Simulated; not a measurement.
Two members of one family (Series InMe2X), computed with an electronic-structure code in the gas phase; def2 core potentials for In, Te, no spin–orbit coupling. Binding counts from free atoms in the multiplicity of their measured ground term, without zero-point energy. A dash marks a value that wasn't run or was left out as unsound. The structures are stationary points that may keep the symmetry of their start. Remarks come from the PBE and PBE0 runs and from stability tests at other levels; not every state was tested. HOMO above LUMO (over both spins in singlets and doublets, within one spin in higher multiplets; at PBE or PBE0), or a gap under 0.15 eV within one spin, warns that the state may not be the lowest or that an electron is smeared out.

First: InMe2(TeMe) (singlet, charge 0, PBE-D4/def2-SVP geometry).

```xyz
14

In    0.464    0.507   -0.448
C     0.944   -1.625   -0.327
H     1.841   -1.756    0.312
H     1.172   -2.012   -1.339
H     0.107   -2.201    0.109
C     1.574    2.060   -1.508
H     2.037    1.647   -2.425
H     2.378    2.443   -0.847
H     0.906    2.900   -1.776
Te   -1.780    1.349    0.877
C    -2.335   -0.593    1.737
H    -1.967   -1.411    1.092
H    -3.438   -0.627    1.789
H    -1.904   -0.681    2.751
```

```tsv
level	HOMO (eV)	LUMO (eV)	gap (eV)	vertical triplet (eV)	binding per atom (eV)
PBE-D4/def2-SVP	-4.87	-1.64	3.23	–	3.55
PBE-D4/def2-TZVP	-4.99	-1.74	3.26	3.41	3.54
r2SCAN-D4/def2-TZVP	-5.21	-1.53	3.68	3.44	3.50
PBE0-D4/def2-TZVP	-5.95	-1.07	4.88	3.53	3.50
r2SCAN0-D4/def2-TZVP	-6.09	-0.95	5.15	–	3.47
```

Remarks: gap within one spin near zero at PBE or PBE0 (triplet).

Second: InMe2Ph (singlet, charge 0, PBE-D4/def2-SVP geometry).

```xyz
20

In   -0.8736    0.0643   -1.3856
C    -2.6934    1.2791   -1.4106
H    -2.9336    1.6664   -0.4026
H    -3.5492    0.6820   -1.7831
H    -2.5543    2.1384   -2.0988
C    -0.1605   -1.0705   -3.1157
H     0.8387   -1.5081   -2.9270
H    -0.1049   -0.4160   -4.0081
H    -0.8713   -1.8916   -3.3397
C     0.2882   -0.0210    0.4574
C     1.4970   -0.7511    0.5243
C     2.2487   -0.8076    1.7103
C     1.8010   -0.1320    2.8567
C     0.6018    0.5991    2.8127
C    -0.1432    0.6530    1.6231
H     1.8662   -1.2899   -0.3636
H     3.1884   -1.3812    1.7415
H     2.3868   -0.1758    3.7875
H     0.2480    1.1298    3.7107
H    -1.0808    1.2327    1.6105
```

Task: Estimate the same table for the second.

Result: 
```json
{"level": "PBE-D4/def2-SVP", "HOMO (eV)": "-5.81", "LUMO (eV)": "-1.91", "gap (eV)": "3.90", "vertical triplet (eV)": "–", "binding per atom (eV)": "4.55"}
{"level": "PBE-D4/def2-TZVP", "HOMO (eV)": "-5.87", "LUMO (eV)": "-2.00", "gap (eV)": "3.87", "vertical triplet (eV)": "3.76", "binding per atom (eV)": "4.51"}
{"level": "r2SCAN-D4/def2-TZVP", "HOMO (eV)": "-6.09", "LUMO (eV)": "-1.81", "gap (eV)": "4.28", "vertical triplet (eV)": "3.83", "binding per atom (eV)": "4.41"}
{"level": "PBE0-D4/def2-TZVP", "HOMO (eV)": "-7.06", "LUMO (eV)": "-1.25", "gap (eV)": "5.80", "vertical triplet (eV)": "3.97", "binding per atom (eV)": "4.44"}
{"level": "r2SCAN0-D4/def2-TZVP", "HOMO (eV)": "-7.21", "LUMO (eV)": "-1.16", "gap (eV)": "6.05", "vertical triplet (eV)": "–", "binding per atom (eV)": "4.35"}
```

Wall times with 14 to 20 atoms in the input: PBE-D4/def2-SVP single point (2 runs), 2.3 to 2.9 s each; PBE-D4/def2-TZVP single point (5 runs), 5.5 s to 1.7 min each; r2SCAN0-D4/def2-TZVP single point (2 runs), 11 to 17 s each; r2SCAN-D4/def2-TZVP single point (4 runs), 8 to 71 s each; PBE0-D4/def2-TZVP single point (6 runs), 8 s to 7 min each; PBE-D4/def2-SVP relaxation (2 runs), 38 to 44 s each. They ran on 2 to 4 threads of AMD EPYC 7R13 or Arm Neoverse V2. Launch command of the longest: `dft run in.yaml --threads 4 --pin off --events-out ev --progress --plain --max-ram 6963MiB`. The times give a sense of scale, and aren't a controlled comparison. The hosts were shared with other jobs. The program was a development build.
